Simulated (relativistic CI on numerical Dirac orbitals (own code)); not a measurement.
## Electric-dipole lines of Lv62+

These numbers are calculated, not measured: Dirac-Coulomb-Breit CI, KLI orbitals optimised for each configuration, model QED (radiative potential, 1s self-energy scaled to tabulated hydrogen-like ionisation energies up to Z = 110 and extrapolated), unscaled Slater integrals (own radial code, finite nucleus).

Configurations in the expansion (outside the closed core [Ar] 3d10 4p6): 4s²4d¹⁰4f⁸, 4s²4d⁹4f⁹, 4s²4d⁸4f¹⁰, 4s²4d¹⁰4f⁷5s, 4s²4d¹⁰4f⁶5s², 4s4d¹⁰4f⁹, 4s²4d¹⁰4f⁷6s, 4d¹⁰4f¹⁰, 4s²4d¹⁰4f⁷7s, 4s4d¹⁰4f⁷5s². Levels of other configurations are missing.

```tsv
λ vac (nm)	Lower	Upper	A (s⁻¹)	log gf	S velocity/length
2.1667	4s²4d¹⁰4f⁸ ³F4 [2]	4s²4d⁹4f⁹ ³F°3 [376]	9.33e+11	-0.34	0.94
2.1731	4s²4d¹⁰4f⁸ ³F4 [2]	4s²4d⁹4f⁹ ³F°3 [370]	1.11e+12	-0.26	0.92
2.1753	4s²4d¹⁰4f⁸ ³F4 [2]	4s²4d⁹4f⁹ ³D°3 [367]	5.48e+12	0.44	0.94
2.1784	4s²4d¹⁰4f⁸ ³H6 [1]	4s²4d⁹4f⁹ ³G°5 [357]	7.77e+12	0.78	0.89
2.1841	4s²4d¹⁰4f⁸ ³H6 [1]	4s²4d⁹4f⁹ ³H°5 [351]	7.36e+11	-0.24	0.89
2.1909	4s²4d¹⁰4f⁸ ³H6 [1]	4s²4d⁹4f⁹ ³H°6 [342]	4.58e+11	-0.37	1.01
2.2030	4s²4d¹⁰4f⁸ ³H6 [1]	4s²4d⁹4f⁹ ⁵H°6 [337]	1.10e+12	0.02	1.01
2.2069	4s²4d¹⁰4f⁸ ³P2 [3]	4s²4d⁹4f⁹ ³D°3 [367]	1.77e+12	-0.04	1.09
2.2083	4s²4d¹⁰4f⁸ ³H6 [1]	4s²4d⁹4f⁹ ⁵G°6 [334]	6.24e+12	0.77	1.01
2.2087	4s²4d¹⁰4f⁸ ³P2 [3]	4s²4d⁹4f⁹ ³D°1 [364]	3.38e+12	-0.13	0.97
2.2182	4s²4d¹⁰4f⁸ ³F4 [2]	4s²4d⁹4f⁹ ³D°3 [332]	1.21e+12	-0.20	0.88
2.2360	4s²4d¹⁰4f⁸ ³F4 [2]	4s²4d⁹4f⁹ ³F°4 [324]	6.29e+12	0.63	1.00
2.2511	4s²4d¹⁰4f⁸ ³P2 [3]	4s²4d⁹4f⁹ ³D°3 [332]	3.16e+12	0.23	1.03
2.2557	4s²4d¹⁰4f⁸ ³P2 [3]	4s²4d⁹4f⁹ ³D°2 [328]	5.18e+12	0.30	1.00
2.2668	4s²4d¹⁰4f⁸ ³F4 [2]	4s²4d⁹4f⁹ ³G°5 [320]	3.50e+12	0.47	1.08
2.3026	4s²4d¹⁰4f⁸ ³H6 [1]	4s²4d⁹4f⁹ ³I°7 [315]	1.71e+12	0.31	1.12
2.3614	4s²4d¹⁰4f⁸ ³M10 [9]	4s²4d⁹4f⁹ ³N°11 [374]	1.00e+12	0.29	1.27
2.3633	4s²4d¹⁰4f⁸ ⁷F6 [6]	4s²4d⁹4f⁹ ⁵I°7 [352]	5.57e+11	-0.16	1.15
2.3633	4s²4d¹⁰4f⁸ ³H6 [1]	4s²4d⁹4f⁹ ⁵H°7 [308]	9.45e+11	0.07	1.18
2.3745	4s²4d¹⁰4f⁸ ³K8 [12]	4s²4d⁹4f⁹ ³L°9 [380]	6.92e+11	0.05	1.19
```

Terms are leading LS components. Brackets give the number of a level in order of energy, since labels repeat. The list gives strong lines, with weight on those to low levels, among the lowest 400 of 9810 levels, so that lines to higher ones, which can be the strongest, are missing. Levels whose partners in the same complex of configurations lie outside the list can be far off, and so can their lines. Rates are taken at the computed energies, electric ones in the length gauge. A velocity-to-length ratio far from 1 marks an uncertain rate.

At this charge energies of transitions that change n are usually good to better than 1 %, and those within a shell (Δn = 0) to a few per cent.

LS names give the leading component of a level, which can be under half, so a name can repeat, a term be missing and a line seem to break the LS rules.

Cost: the run behind this took 25 s of wall time on one thread (processor not recorded).
